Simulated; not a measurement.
`[CH3][Y]([OH])[F]` + NH₃ → `[NH2][Y]([OH])[F]` + CH₄ at 600 K and 1 bar (ligand exchange at a Y–C bond).

Calculated with an electronic-structure code (gas phase, PBE0-D4/def2-TZVP geometries, no zero-point term in ΔE). CBS: MP2 limit from def2 TZ/QZ plus the TZ coupled-cluster correction, frozen cores. This one scheme is used for every species. def2 core potentials past Kr. For Y outer-core shells are correlated without core-valence functions, which leaves a few kJ/mol of doubt a bond. Each species was taken in one conformer, which may not be the lowest.

```csv
species,CCSD(T)/CBS energy (Eh),H − E (kJ/mol),S (J/(mol·K))
`[CH3][Y]([OH])[F]`,-253.82257,183.2,460.3
NH₃,-56.50880,112.4,219.5
`[NH2][Y]([OH])[F]`,-269.91757,155.9,430.4
CH₄,-40.46206,140.4,215.7
```

H − E and S are ideal-gas, rigid-rotor, harmonic terms from PBE0-D4/def2-TZVP, for one conformer and one mirror image of each species. 1 Eh = 2625.50 kJ/mol, R = 8.31446 J/(mol·K).

Q: By hand: ΔE, ΔH, ΔS and ΔG.

A: ΔE = (-269.91757) + (-40.46206) − (-253.82257) − (-56.50880) = -0.04826 Eh = -126.7 kJ/mol. Δ(H − E) = 155.9 + 140.4 − 183.2 − 112.4 = 0.7, so ΔH = -126.0 kJ/mol. ΔS = 430.4 + 215.7 − 460.3 − 219.5 = -33.7 J/(mol·K). ΔG = -126.0 − 600 × (-33.7)/1000 = -105.8 kJ/mol.

Q: By hand: the equilibrium constant, and the temperature at which ΔG would vanish if ΔH and ΔS stayed fixed.

A: log₁₀ K = −ΔG/(RT ln 10) = 9.2. ΔG = 0 at ΔH/ΔS = 3739 K, far beyond where these terms or the molecules hold.

ΔH outweighs TΔS. A doubt of 5 kJ/mol in ΔE shifts log₁₀ K by 0.4 here. Other conformers and mirror images would add mixing entropy, several J/(mol·K) or more a flexible species. Modes under 60 cm⁻¹, often nearly free rotors, make the harmonic entropy too high. These are equilibria of isolated gas molecules and say nothing of rates. Largest T1 diagnostic: 0.014 (customary marks: 0.02 for closed shells, 0.045 for open ones).

Wall-clock times of runs on species here (4 to 8 atoms): PBE0-D4/def2-TZVP relaxation (4 runs), 0.85 to 54 s each; PBE0-D4/def2-TZVP vibrational analysis (4 runs), 1.7 s to 2.1 min each. They ran on 2 threads of AMD EPYC 7R13 (where recorded). Some hosts were shared with other jobs. The program was a development build.
